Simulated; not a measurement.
Cost and result up the ladder for nido-2,3-C2B4H8 (F for H, site d on B) (C₂H₇B₄F) (14 atoms). The state is a singlet with charge 0. Geometry: B3LYP-D4/def2-SVP.

```xyz
14

B    -0.902   -0.796   -0.745
B     0.836    1.105    0.287
B    -0.873    0.938   -0.259
B    -0.224   -0.247    0.831
C     0.495   -1.284   -0.388
C     1.389   -0.306    0.143
F    -0.576   -0.606    2.087
H     0.722   -2.345   -0.246
H    -1.887   -1.440   -0.959
H     1.276    2.021    0.919
H    -1.785    1.698   -0.123
H     2.283   -0.637    0.681
H    -0.952    0.321   -1.456
H     0.197    1.578   -0.774
```

The program on 4 threads of Arm Neoverse V1 on a shared host. Times are rough, and most runs start from the orbitals of an earlier one. CAM-B3LYP-D4/def2-TZVP serves as the yardstick here, not as an exact answer. Differences are given only for rows in sets of like size (and for xTB, whose basis is part of the method), since another set adds its own error. Binding counts from free atoms at the same level (B doublet, C triplet, F doublet, H doublet; other spins of the atoms weren't run), without zero-point energy or a counterpoise term.

LC-ωPBE has ω = 0.4 bohr⁻¹. HSE06 is defined as in plane-wave codes, on full-range PBE exchange. Correlated methods freeze 7 core orbitals. The rows differ in basis, and correlated rows in double-zeta sets carry the largest basis error. Another isomer (singlet) lies 0.10 eV lower at PBE0-D4/def2-TZVP; other spin states weren't run for this one.

Correlated methods converge slowly with the basis, most of all in double-zeta sets.

| level | functions | wall time | binding energy per atom (eV) | difference from CAM-B3LYP-D4/def2-TZVP (eV) |
| --- | --- | --- | --- | --- |
| PBE-D4/def2-SVP | 133 | 1.4 s | 4.48 | – |
| PBE0-D4/def2-SVP | 133 | 1.6 s | 4.42 | – |
| PBE-D4/def2-TZVP (with forces) | 259 | 3.4 s | 4.41 | 0.12 |
| LC-ωPBE/def2-TZVP | 259 | 3.5 s | 4.32 | 0.04 |
| PBE0-D4/def2-TZVP | 259 | 3.9 s | 4.35 | 0.06 |
| MP2/def2-TZVP | 259 | 3.9 s | 4.25 | -0.04 |
| HSE06-D4/def2-TZVP | 259 | 4 s | 4.35 | 0.07 |
| CAM-B3LYP-D4/def2-TZVP | 259 | 4.2 s | 4.29 | 0.00 |
| r2SCAN-D4/def2-TZVP | 259 | 5.5 s | 4.34 | 0.06 |
| CCSD(T)/def2-SVP | 133 | 16 s | 4.12 | – |
